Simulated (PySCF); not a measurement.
These 3 structures share the formula C9H7NSi. Level of theory: PBE0-D3(BJ)/def2-SVP geometry optimisation, gas phase in PySCF. Energies are electronic, without zero-point or thermal terms, for one conformer each. No frequencies were run at this level. Point groups hold within 0.08 Å.

Problem. Order them by energy at this level, lowest first, and give relative energies in kJ/mol.
A. `N#CC1=CC2=CC=CC=C2[SiH2]1`
B. `N#Cc1ccc2c(c1)[SiH2]C=C2`
C. `N#Cc1cccc2c1C=C[SiH2]2`

Solution. A (0.0), C (11.6), B (12.5).

Neighbours about 10 kJ/mol apart or less (N#Cc1cccc2c1C=C[SiH2]2 and N#Cc1ccc2c(c1)[SiH2]C=C2) can change places with a better method, another conformer or zero-point energy.

| SMILES | E (Eh) | E rel (kJ/mol) | dipole (D) | point group | A, B, C (MHz) |
| --- | --- | --- | --- | --- | --- |
| N#CC1=Cc2ccccc2[SiH2]1 | -690.43749 | 0.0 | 5.45 | Cs | 2588, 617.4, 501.4 |
| N#Cc1cccc2c1C=C[SiH2]2 | -690.43307 | 11.6 | 4.02 | Cs | 1571, 877.7, 566.8 |
| N#Cc1ccc2c(c1)[SiH2]C=C2 | -690.43275 | 12.5 | 4.81 | Cs | 2454, 611.5, 492.4 |

Problem. How do the relative energies change in single points at KT2/pcSseg-2 (no added dispersion term) on the same geometries?

Solution. 
| SMILES | PBE0-D3(BJ)/def2-SVP (kJ/mol) | KT2/pcSseg-2 (kJ/mol) | shift |
| --- | --- | --- | --- |
| N#CC1=Cc2ccccc2[SiH2]1 | 0.0 | 0.0 | 0.0 |
| N#Cc1cccc2c1C=C[SiH2]2 | 11.6 | 11.7 | +0.1 |
| N#Cc1ccc2c(c1)[SiH2]C=C2 | 12.5 | 12.7 | +0.2 |

Each column counts from its own lowest isomer. The order is unchanged; the largest shift is 0.2 kJ/mol.

Problem. As an exercise, what shares would exp(−E/RT) give at 500 K from these electronic energies alone (no entropy, no degeneracies)?

Solution. RT = 4.157 kJ/mol: N#CC1=Cc2ccccc2[SiH2]1 90.0 %, N#Cc1cccc2c1C=C[SiH2]2 5.5 %, N#Cc1ccc2c(c1)[SiH2]C=C2 4.5 %.

Wall times with 18 atoms in the input: PBE0-D3(BJ)/def2-SVP geometry optimisation (3 runs), 2.7 to 5.7 min each; KT2/pcSseg-2 NMR shielding (3 runs), 2.9 to 5.7 min each. They ran on one thread of Arm Neoverse N1 or Arm Neoverse V2. This isn't a like-for-like benchmark. The hosts were shared with other jobs.
